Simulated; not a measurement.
Basis-set extrapolation for `C[SiH]1N=C1N` (PBE0-D4/def2-TZVP geometry, frozen core). Multiplicity 1, RHF reference.

|  | def2-TZVPP | def2-QZVPP |
| --- | --- | --- |
| HF | -477.119517 | -477.137672 |
| MP2 correlation | -0.856307 | -0.915069 |
| CCSD(T) correlation | -0.928649 | not run |

Energies in hartree. Use E(X) = E(∞) + A·exp(−7.88·√X) for Hartree–Fock and E(X) = E(∞) + B·X^(−2.97) for correlation, with X = 3 and 4, and add CCSD(T) minus MP2 of the smaller set to the MP2 limit.

**Question.** What is the CCSD(T) energy at the basis-set limit?

**Answer.** HF limit: -477.137672 + (-0.018155) × 0.13774 = -477.14017. MP2 limit: -0.915069 + (-0.058762) × 0.74074 = -0.95860. Higher-order term: -0.928649 − (-0.856307) = -0.07234. Total: -478.17111 hartree, 77.1 kcal/mol below CCSD(T)/def2-TZVPP.

Wall-clock times of runs on this molecule (11 atoms): PBE0-D4/def2-TZVPP single point, 2.7 s; CCSD(T)/def2-TZVPP single point, 2.1 min. They ran on 4 threads of Arm Neoverse V1. The hosts were shared, so the times are rough. The program was a development build.
